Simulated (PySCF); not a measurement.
Isomers of C5H10. Isolated molecules, 0 K electronic values unless said otherwise. One relaxed conformer stands for each flexible species; it need not be the lowest. Strings in code marks are SMILES.

Computed with PBE0-D3(BJ)/def2-TZVP (PySCF 2.14.0). All candidates: neutral, multiplicity 1. 

HOMO: -7.61 eV
HOMO–LUMO gap: 9.14 eV

Question: Identify which member has these values.
A. `CC1CCC1`
B. `C[C@@H]1C[C@@H]1C`
C. `C[C@@H]1C[C@H]1C`
D. `CC=C(C)C`

Answer: C, `C[C@@H]1C[C@H]1C`. The others give `CC1CCC1`: -8.32 eV, 9.64 eV; `CC=C(C)C`: -6.60 eV, 7.46 eV; `C[C@@H]1C[C@@H]1C`: -7.60 eV, 8.97 eV
